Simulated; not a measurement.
The same path of AlFH5OSi (9 atoms, charge 1, multiplicity 1) was run twice with different band settings. Lost on the way: Al2–H5, O3–H6. Made: H5–H6.

Level of theory: UKS BLYP-D4/6-31G.

Relaxed end points:

```xyz
9
Properties=species:S:1:pos:R:3
F -1.152 2.440 -1.629
Al -0.540 0.851 -1.564
O -0.170 0.540 0.234
Si 0.528 -1.001 1.073
H -0.234 -0.314 -2.571
H -0.363 1.290 0.852
H 1.892 -0.580 1.521
H 0.498 -1.954 -0.078
H -0.461 -1.271 2.162
```

```xyz
9
Properties=species:S:1:pos:R:3
F -1.316 2.825 -0.915
Al -0.627 1.326 -0.550
O -0.019 0.088 0.356
Si 0.620 -1.217 1.404
H -0.313 0.409 -2.459
H -0.617 1.062 -2.716
H 1.965 -0.725 1.847
H 0.685 -2.425 0.517
H -0.377 -1.342 2.517
```

Common settings: spring 5.0 eV/Å²; optimiser quadratic models (default); start path through a guess of the saddle point; force threshold 0.05 eV/Å; iteration limit 60; end points relaxed.

| run | movable images | climbing image |
| --- | --- | --- |
| 1 | 5 | yes |
| 2 | 6 | no |

Task: What does each run give, and how far can it be trusted?

Result: Run 1: converged after 29 iterations, highest image 2.532 eV above the first end. Neighbouring images differ by up to 1.2 eV, so the band resolves the path poorly. A vibrational analysis at the climbing image gives one clearly imaginary mode, 1304i cm⁻¹, and a faint second one (22i cm⁻¹) that may be numerical noise or a soft torsion: probably a first-order saddle point.
Run 2: converged after 33 iterations, highest image 1.710 eV above the first end. The profile has 2 maxima (images 2, 5) with wells between them (image 3): this band takes more than one step, which may be the mechanism or a detour left from its start path. Neighbouring images differ by up to 1.2 eV, so the band resolves the path poorly. No image climbed, so the highest image needn't sit at the top of the path.
The orbitals stay closed-shell, which can raise the energy where a bond breaks towards radicals; this wasn't checked here. Limits of this set-up: no polarisation functions, the dipole of an ion depends on the origin.

Wall times: BLYP-D4/6-31G relaxation (2 runs, 9 atoms), 21 to 51 s each; BLYP-D4/6-31G vibrational analysis, 95 s; BLYP-D4/6-31G path search (2 runs, 9 atoms), 6.8 to 9.1 min each. They ran on one thread of Arm Neoverse V2. Launch command: `dft run input.yaml --threads 1 --pin off --max-ram 2048MiB --backend cpu --events-out ev --progress --plain --runs-dir out`. Each time covers all that its run computed. The hosts were shared, so the times are rough. The program was a development build.
